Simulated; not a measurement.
Results of a calculation; reference values are marked as such.
All-electron atom: Pm4+ in [Kr] 4d10 4f3 5s1 5p6 5d1 (not the ground configuration).

Code: a radial shooting solver on a logarithmic mesh with Libxc functionals. Model: scalar-relativistic Kohn-Sham, r2SCAN, spin-polarised, spherical densities, finite nucleus; open shells are filled with parallel spins first (spin-orbit coupling, left out, can overturn this in heavy ions); meta-GGA in the generalised Kohn-Sham scheme; Fermi nuclear charge, rms radius 4.962 fm.

Energy parts (Ry):
total: -20032.8778
kinetic: 21366.7901
electron-nucleus: -48480.1742
Hartree: 7535.0426
exchange-correlation: -454.5363

Orbitals (lengths in bohr, moments of r in powers of bohr):
| orbital | occ. | eigenvalue (Ry) | <1/r> |
|---|---|---|---|
| 1s up | 1 | -3318.057 | 67.41 |
| 1s down | 1 | -3318.049 | 67.41 |
| 2s up | 1 | -544.4565 | 15.61 |
| 2s down | 1 | -544.4465 | 15.61 |
| 2p up | 3 | -486.4041 | 14.67 |
| 2p down | 3 | -486.3942 | 14.67 |
| 3s up | 1 | -122.6986 | 5.709 |
| 3s down | 1 | -122.5900 | 5.713 |
| 3p up | 3 | -104.3728 | 5.381 |
| 3p down | 3 | -104.2625 | 5.385 |
| 3d up | 5 | -79.24844 | 5.097 |
| 3d down | 5 | -79.15686 | 5.101 |
| 4s up | 1 | -28.07947 | 2.392 |
| 4s down | 1 | -27.79281 | 2.391 |
| 4p up | 3 | -22.00188 | 2.208 |
| 4p down | 3 | -21.71361 | 2.208 |
| 4d up | 5 | -13.37746 | 1.946 |
| 4d down | 5 | -13.07928 | 1.947 |
| 5s up | 1 | -6.64443 | 0.9758 |
| 5s down | 0 | -6.35018 | 0.9608 |
| 5p up | 3 | -5.00539 | 0.8585 |
| 5p down | 3 | -4.75344 | 0.8415 |
| 4f up | 3 | -4.09312 | 1.471 |
| 4f down | 0 | -3.78273 | 1.468 |
| 5d up | 1 | -2.84655 | 0.6624 |
| 5d down | 0 | -2.64624 | 0.6495 |
| 6s up | 0 | -2.27207 | 0.4467 |
| 6s down | 0 | -2.10054 | 0.4400 |
| 6p up | 0 | -1.81335 | 0.3820 |

The highest occupied level is 5d up at -38.729 eV. The configuration is held as typed, so some empty levels lie below it. Summed over all electrons, <r^2> = 35.16 bohr^2, which gives a Langevin (diamagnetic) susceptibility term of -27.8 x 10^-6 cm^3/mol. The density falls to 0.001 e/bohr^3 at r = 3.35 bohr.

The run behind this took 0.28 s on one thread (processor not recorded).
